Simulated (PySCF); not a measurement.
C₄H₁₃NOSn. Atoms are numbered in the order given.

```xyz
20

C      1.9906    -0.4202     1.6772
N      1.3531     0.4474     0.7149
C      2.2792     1.2754    -0.0239
Sn    -0.4328    -0.0766    -0.1503
C     -1.2672     1.6647    -1.0933
C     -1.5915    -1.0934     1.3626
O     -0.1496    -1.3037    -1.7262
H      1.2435    -1.0114     2.2312
H      2.5587     0.1677     2.4268
H      2.7142    -1.1362     1.2253
H      2.8584     1.9295     0.6593
H      1.7426     1.9334    -0.7264
H      3.0211     0.6954    -0.6164
H     -0.9722     2.5673    -0.5401
H     -2.3637     1.5912    -1.1122
H     -0.8912     1.7191    -2.1242
H     -1.1819    -2.0968     1.5466
H     -1.5684    -0.5144     2.2969
H     -2.6310    -1.1889     1.0181
H      0.3703    -2.0873    -1.5027
```

Coordinates come from a B3LYP-D3(BJ)/def2-SVP optimisation. The def2 effective core potentials stand for the cores of Sn; spin–orbit coupling is left out. One conformer was computed; it need not be the lowest.

Calculation: B3LYP/def2-SVP (PySCF).

The molecule is in vacuum.

Task: Estimate the frontier levels, gap, dipole moment and polarisability. (Estimate from the structure and the level; the computed values follow.)

Result: 
The highest occupied level comes out as -5.55 eV and the lowest empty level is 0.04 eV. The orbital gap is 5.59 eV. The dipole moment comes out as 1.62 D and the quadrupole, principal values (traceless, Buckingham form, about the centre of nuclear charge) is -9.49, 2.44, 7.05 D·Å. The mean static polarisability is 90.4 bohr³ (13.40 Å³) and the polarisability, principal values is 78.4, 94.9, 98.1 bohr³.
